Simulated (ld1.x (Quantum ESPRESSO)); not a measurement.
## cerium (Ce): excitation energies, all-electron against TM

- Element: Ce (Z = 58)
- Generator: ld1.x (Quantum ESPRESSO) 7.5
- Type: norm-conserving Troullier–Martins (Kleinman–Bylander form)
- Functional: LDA (PZ)
- Relativity: fully relativistic
- Frozen core: [Xe]
- Valence charge: 4
- Reference configuration: 4f1 5d1 6s0 6p0 (charge +2)
- Partial waves: 6s (bound, empty): rc 3.50 bohr; 6p (bound, empty): rc 3.85 bohr; 5d (bound): rc 3.85 bohr; 4f (bound): rc 1.25 bohr
- Local potential: all-electron potential smoothed inside 1.95 bohr (lloc = -2)
- Core correction: Bessel-smoothed model core inside 1.25 bohr

Open shells are filled in proportion to 2j + 1 (rel_dist='average').

Energies are relative to the spin-unpolarised reference configuration 4f1 5d1 6s0 6p0; without spin polarisation the order of configurations can differ from experiment. Not all tests gave a result: 4 of 7 tests not solved or not reliable. Left out of the table: 4f1 5d1 6s1 6p0 (solver errors, printed error -13 meV); 4f1 5d0 6s0 6p0 (solver errors, printed error -193 meV); 4f1 5d1.5 6s1.5 6p0 (solver errors, printed error -44 meV); 4f2 5d0 6s2 6p0 (solver errors, printed error -129 meV).

| valence configuration | charge | ΔE all-electron (eV) | error AE − PS (meV) |
| --- | --- | --- | --- |
| 4f1 5d1 6s2 6p0 | 0 | -17.614 | -22 |
| 4f1 5d0 6s2 6p1 | 0 | -15.254 | -92 |
| 4f1 5d2 6s0 6p0 | +1 | -11.102 | -93 |

Levels in the configuration 4f1 5d1 6s2 6p0:

| level | all-electron (eV) | pseudo (eV) |
| --- | --- | --- |
| 4f j=5/2 | -5.795 | -5.894 |
| 4f j=7/2 | -5.461 | -5.560 |
| 5d j=3/2 | -3.305 | -3.283 |
| 5d j=5/2 | -3.102 | -3.080 |
| 6s j=1/2 | -3.885 | -3.882 |

Note: ghost states, extra bound levels that the all-electron valence spectrum of the same l lacks: s at -48.6 eV, p3/2 at -21.1 eV, p1/2 at -19.4 eV. A true bound ghost makes a file unfit for plane-wave use.

The run behind this took 2.5 s on one thread (processor not recorded).
